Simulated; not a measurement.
`[CH3][AlH][O][GaH2]` + `[CH3][AlH][SH]` → `[CH3][AlH][S][GaH2]` + `[CH3][AlH][OH]`  (ligand exchange at a Ga–O bond)

Calculated with an electronic-structure code (gas phase, PBE0-D4/def2-TZVP geometries, no zero-point term in ΔE). CCSD(T)/CBS adds triple-zeta CCSD(T) − MP2 to the extrapolated MP2 energy (def2 sets, frozen cores). This one scheme is used for every species. Functionals use def2-TZVPP. For Ga outer-core shells are correlated without core-valence functions, which leaves a few kJ/mol of doubt a bond. Scalar relativity is left out up to krypton. Each species was taken in one conformer, which may not be the lowest.

`[CH3][AlH][O][GaH2]`:

```xyz
10

C    -0.984   -0.420   -1.784
Al   -1.027   -0.060    0.129
O     0.410    0.221    0.952
Ga    1.898    0.514    1.854
H    -1.985   -0.505   -2.216
H    -0.450    0.368   -2.324
H    -0.452   -1.355   -1.993
H    -2.371   -0.019    0.974
H     2.366    2.002    1.945
H     2.595   -0.746    2.462
```

`[CH3][AlH][SH]`:

Z-matrix (Å, degrees):
```
C
Al 1 1.943
H 1 1.092 2 112.5
H 1 1.095 2 110.7 3 120.9
H 1 1.095 2 110.8 3 -121.0
S 2 2.188 1 118.2 3 -0.6
H 2 1.585 1 124.4 3 179.4
H 6 1.344 2 93.8 1 -180.0
```

`[CH3][AlH][S][GaH2]`:

Z-matrix (Å, degrees):
```
C
Al 1 1.945
H 1 1.095 2 110.7
H 1 1.092 2 112.7 3 -121.2
H 1 1.095 2 110.6 3 117.7
S 2 2.189 1 118.2 3 121.7
H 2 1.585 1 122.9 3 -58.4
Ga 6 2.206 2 101.5 1 -179.8
H 8 1.562 6 114.8 2 -180.0
H 8 1.562 6 119.4 2 -0.1
```

`[CH3][AlH][OH]`:

Cartesian coordinates in Å:
```
C 0.478 0.277 1.140
Al -0.093 -0.439 -0.571
O -1.081 0.544 -1.545
H 0.091 -0.328 1.967
H 0.138 1.304 1.287
H 1.569 0.263 1.231
H 0.303 -1.880 -1.112
H -1.405 0.260 -2.398
```

Question: Is it downhill or uphill in electronic energy at CCSD(T)/CBS, and by how much? (An estimate is asked.)

Answer: Computed: Downhill: ΔE = -26.2 kJ/mol.

Question: What do these levels give: BLYP-D4, LC-ωPBE, CCSD/def2-SVP, CCSD(T)/def2-TZVPP, MP2/def2-QZVPP, SCS-MP2/def2-QZVPP? (Best estimate.)

Answer: the program gave: BLYP-D4 -18.6, LC-ωPBE -21.4, CCSD/def2-SVP -6.3, CCSD(T)/def2-TZVPP -19.1, MP2/def2-QZVPP -25.3, SCS-MP2/def2-QZVPP -19.1 kJ/mol.

Largest T1 diagnostic among the species: 0.014.

In def2-TZVPP, CCSD(T) changes the Hartree–Fock value by −6.2 kJ/mol (the triples alone add −1.8 kJ/mol) and MP2 changes it by −8.9 kJ/mol. Leaving LDA and LC-ωPBE aside and taking each functional with its dispersion term where it has one, the values, not all of them listed here, spread over 16.6 kJ/mol, from HSE06-D4 to CAM-B3LYP-D4.

Wall-clock times of runs on species here (8 to 10 atoms): BLYP-D4/def2-TZVPP single point (4 runs), 0.8 to 3.1 s each; PBE0-D4/def2-TZVPP single point (4 runs), 1.1 to 3.4 s each; CAM-B3LYP-D4/def2-TZVPP single point (4 runs), 1.3 to 4.2 s each; MP2/def2-QZVPP single point (3 runs), 7.5 to 18 s each; PBE0-D4/def2-TZVP relaxation (4 runs), 19 to 98 s each; PBE0-D4/def2-TZVP vibrational analysis (4 runs), 54 s to 2.4 min each. They ran on 2 to 4 threads of AMD EPYC 9R14 or AMD EPYC 9R45 (where recorded). Some hosts were shared, and the program was a development build.
